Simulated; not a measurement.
Reactions of C2H10GeSi (`C[SiH2][CH2][GeH3]`).

Isolated molecules relaxed with PBE0-D4/def2-TZVP; ΔE leaves out vibrations. CCSD(T)/CBS adds triple-zeta CCSD(T) − MP2 to the extrapolated MP2 energy (def2 sets, frozen cores). This one scheme is used for every species. Functionals use def2-TZVPP. B3LYP here is the variant with VWN-RPA as its local correlation; programs differ in this. def2 core potentials past Kr. For Ge, Te outer-core shells are correlated without core-valence functions, which leaves a few kJ/mol of doubt a bond. Scalar relativity is left out up to krypton. One conformer a species, not always the lowest.

```tsv
reaction	PBE0-D4 (kJ/mol)	HF/CBS(def2) (kJ/mol)	B3LYP-D4 (kJ/mol)	CCSD(T)/CBS(def2) (kJ/mol)
`C[SiH2][CH2][GeH3]` + `CCS` → `CCS[SiH2]C` + `[CH3][GeH3]`	-59	-56	-58	-55
`C[SiH2][CH2][GeH3]` + `O=C(O)[TeH]` → `C[SiH2][TeH]` + `O=C(O)[CH2][GeH3]`	-74	-92	-65	-71
`C[SiH2][CH2][GeH3]` + `CCO` → `CC[O][GeH3]` + `C[SiH2]C`	-27	-50	-37	-29
`C[SiH2][CH2][GeH3]` + `N[SiH3]` → `[SiH3]N[CH2][GeH3]` + `C[SiH3]`	93	87	88	97
`C[SiH2][CH2][GeH3]` + `F[SiH3]` → `C[SiH2]C[SiH2]F` + GeH₄	-29	-24	-28	-22
`C[SiH2][CH2][GeH3]` + H₂ → `C[SiH3]` + `[CH3][GeH3]`	-17	-47	-20	-14
`C[SiH2][CH2][GeH3]` + H–F → `C[SiH2]F` + `[CH3][GeH3]`	-126	-168	-139	-130
`C[SiH2][CH2][GeH3]` + `C=CN[SiH2]Cl` → `C=C[N]([GeH3])[SiH2]Cl` + `C[SiH2]C`	-14	-16	-19	-19
`C[SiH2][CH2][GeH3]` + `OB(O)O` → `C[SiH2]OB(O)O` + `[CH3][GeH3]`	-86	-117	-98	-93
`C[SiH2][CH2][GeH3]` + `COB(N)F` → `C[SiH2]OB(N)F` + `C[CH2][GeH3]`	-132	-153	-138	-141
```

Largest T1 diagnostic: 0.015, for `O=C(O)[TeH]`.

Wall-clock times of runs on species here (2 to 15 atoms): PBE0-D4/def2-TZVPP single point (26 runs), 0.05 to 9 s each on 2 to 4 threads, plus one NVIDIA H100 GPU for 5 of the runs; PBE0-D4/def2-TZVP vibrational analysis (17 runs), 0.15 s to 2.9 min each on 2 to 4 threads. They ran on various AMD EPYC, Arm Neoverse and Intel Xeon processors (where recorded). Some hosts and some GPUs were shared, so the times are rough. The program was a development build.
